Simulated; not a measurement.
C2H8BeGe: which of two structures lies lower

We compare X, `[BeH][CH2][GeH2][CH3]`, a singlet, with Y, a singlet given by its coordinates. Both are isolated molecules in the gas phase, relaxed with B3LYP/6-31G*; the shapes shown needn't be the lowest conformers.

X (Å):

```xyz
12

C     0.2127    1.1636    0.6048
C    -0.8287   -1.7261   -0.5113
Be    0.4524    1.8528   -0.8954
Ge    0.4747   -0.7977    0.6464
H     0.6478    2.3875   -2.0994
H     0.9089    1.5877    1.3433
H    -0.8019    1.3544    0.9834
H     0.3321   -1.3334    2.1004
H     1.9154   -1.1426    0.1720
H    -0.7036   -1.4217   -1.5554
H    -1.8510   -1.4907   -0.1993
H    -0.6874   -2.8090   -0.4471
```

Y (Å):

| atom | x (Å) | y (Å) | z (Å) |
| --- | --- | --- | --- |
| C | 1.3405 | 0.3610 | -1.0147 |
| C | 0.8987 | -0.2630 | 0.3278 |
| Be | -0.7793 | -0.4807 | 0.5351 |
| Ge | -2.9407 | -0.7618 | 0.8033 |
| H | 1.0269 | -0.2518 | -1.8694 |
| H | 0.9058 | 1.3580 | -1.1610 |
| H | 2.4314 | 0.4739 | -1.0848 |
| H | 1.2828 | 0.3571 | 1.1539 |
| H | 1.4028 | -1.2349 | 0.4535 |
| H | -1.6019 | -1.0878 | 1.7820 |
| H | -1.8330 | -1.3531 | -0.3257 |
| H | -1.9810 | 0.6000 | 0.5276 |

Close contacts (Å): C1–C2 1.55, C2–Be3 1.70, Be3–Ge4 2.20, C1–H5 1.10, C1–H6 1.10, C1–H7 1.10, C2–H8 1.10, C2–H9 1.10, Be3–H10 1.61, Be3–H11 1.62, Be3–H12 1.62, Ge4–H10 1.69, Ge4–H11 1.69, Ge4–H12 1.69.

Energies in hartree; the thermal terms are from B3LYP/6-31G* harmonic frequencies (ideal gas, rigid rotor, one conformer each, 298.15 K, 1 atm) and include the zero-point energy:

```
                               X            Y
E, CCSD(T)/def2-SVP  −2170.676334  −2170.667949
    E, MP2/def2-SVP  −2170.615285  −2170.600371
  E, MP2/def2-TZVPP  −2171.120515  −2171.104112
  zero-point energy      0.086638      0.089632
       H(298 K) − E      0.095002      0.097419
       G(298 K) − E      0.055122      0.058032
```

Problem. Correct the CCSD(T) difference for the basis set by the MP2 change, then work out ΔE, ΔE₀, ΔH and ΔG for X → Y in kJ/mol (1 Eh = 2625.50 kJ/mol) and the equilibrium ratio [Y]/[X].

Solution. 1. Differences Y − X: CCSD(T) +0.008385, MP2 in the small set +0.014914, MP2 in the large set +0.016403 Eh.
2. ΔE = +0.008385 + (+0.016403 − (+0.014914)) = +0.009874 Eh = +25.92 kJ/mol.
3. ΔE₀ = ΔE + ΔZPE = +0.009874 + (+0.002994) Eh = +33.78 kJ/mol.
4. ΔH = ΔE + (+0.002417) Eh = +32.27 kJ/mol.
5. ΔG = ΔE + (+0.002910) Eh = +33.56 kJ/mol, so ΔS = (ΔH − ΔG)/T = −4.3 J/(mol K).
6. kT = 0.9442 mEh, so K = [Y]/[X] = exp(−ΔG/kT) = exp(−13.54) ≈ 1.3 × 10^−6.

Structure X is favoured at this temperature. An error of 4 kJ/mol in ΔG would change K by a factor of 5. B3LYP/6-31G* gave ΔE the other sign. Mirror images and further conformers aren't counted.

Other levels gave ΔE = −6.2 (B3LYP/6-31G*); +62.7 (HF/def2-SVP); +39.2 (MP2/def2-SVP); +22.0 (CCSD(T)/def2-SVP) kJ/mol. The correlated steps freeze 11 core orbitals; the filled d shell of Ge is correlated; the last core shell of Be is correlated, in a basis made for valence electrons. Programs: an electronic-structure code.

Time and hardware: 10 timed runs behind this (inputs of 12 atoms) took 5.7 s to 2.5 min of wall time each (median 17 s), on 2 threads of Arm Neoverse V1. Launch command: `dft run input.yaml --threads 2 --pin off --max-ram 4350MiB --events-out events.jsonl --progress --plain --runs-dir runs`. The hosts were shared, so the times are rough. The program was a development build.
